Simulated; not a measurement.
The numbers below are computed, except where a source is named.
Q: Coulomb parameter of the 3d shell of the vanadium ion V2+ in the model configuration [Ar] 3d1.5 4s1.5, as a second difference U = [E(n + 0.5) + E(n - 0.5) - 2 E(n)] / (0.5)^2 with all orbitals relaxed. "Bare": the charge of the atom changes with n. "Screened": the 4s shell takes up the change at fixed total charge, which measures U(3d,3d) + U(4s,4s) - 2 U(3d,4s). Level of theory: scalar-relativistic Kohn-Sham, r2SCAN, spin-unpolarised, spherical densities, finite nucleus; meta-GGA in the generalised Kohn-Sham scheme; Fermi nuclear charge, rms radius 3.6002 fm (a radial shooting solver on a logarithmic mesh with Libxc functionals). Estimate both.

A: U(bare) = 16.111 eV, U(screened by 4s) = 3.774 eV, against the Slater integral F0(3d,3d) = 21.312 eV with frozen orbitals.

Time and hardware: 5 timed runs behind this needed 0.1 to 0.12 s of wall time each (median 0.1 s), on one thread (processor not recorded).
